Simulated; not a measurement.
Species: C5H4F (charge -1, singlet). It need not be the lowest isomer of its formula. Whether it binds its extra electron was not tested at this geometry. 
Geometry from a B3LYP-D3(BJ)/def2-TZVP optimisation:
```
C
F 1 1.3868
C 1 1.3962 2 124.36
H 3 1.0811 1 126.44 2 0.00
C 1 1.3962 2 124.36 3 -180.00
H 5 1.0811 1 126.44 2 0.00
C 3 1.4205 4 127.67 1 -180.00
H 7 1.0830 3 125.45 4 0.00
C 7 1.4051 8 126.07 3 180.00
H 9 1.0830 7 126.07 8 0.00
```
Charge -1, spin multiplicity 1.

Total electronic energies in hartree. Valence correlation only, unless marked. Spin-orbit coupling is left out. Non-relativistic. CBS(X,Y): correlation extrapolated as X^-3; Hartree-Fock from the larger set. The bracket is a focal-point correction in the basis named.

```tsv
level	program	energy (Eh)
HF/aug-cc-pVDZ	unnamed code	-291.09422
BLYP/def2-TZVPD	unnamed code	-292.79282
revPBE-D4/def2-TZVPD	unnamed code + dftd4	-292.83021
B3LYP/def2-TZVPD	unnamed code	-292.88802
PBE0/def2-SVP	unnamed code	…
PBE0-D3(BJ)/def2-TZVPD	unnamed code + dftd3	-292.56203
BHLYP-D4/def2-TZVPD	unnamed code + dftd4	-292.72948
BHLYP/def2-TZVPD	unnamed code	-292.71897
HSE06/def2-TZVPD	unnamed code	-292.54023
LC-wPBE-D4/def2-TZVPD	unnamed code + dftd4	-292.69821
B2GP-PLYP-D3(BJ)/def2-TZVPD	unnamed code + dftd3	-292.60388
B2PLYP/def2-TZVPD	unnamed code	-292.65548
PBE-QIDH/def2-TZVPD	unnamed code	-292.50638
MP2/6-31G*	unnamed code	-291.85512
MP2/cc-pVDZ	unnamed code	-291.92496
SCS-MP2/aug-cc-pVQZ	unnamed code	-292.31410
CCSD/cc-pVDZ	unnamed code	-291.95310
CCSD(T)/6-31G	unnamed code	-291.55910
CCSD(T)/cc-pVDZ	unnamed code	-291.98620
CCSD(T)/aug-cc-pVTZ	unnamed code	-292.31536
CCSD(T) with core electrons/cc-pwCVTZ	unnamed code	-292.60131
RI-MP2/CBS(aug-cc-pVTZ,aug-cc-pVQZ)+[CCSD(T)-MP2]/aug-cc-pVQZ	unnamed code	-292.4371
CCSD(T)/CBS(aug-cc-pVTZ,aug-cc-pVQZ)	unnamed code	-292.4320
```

### Question
Some entries are withheld; supply them.

### Answer

- PBE0/def2-SVP, energy (Eh): -292.21894
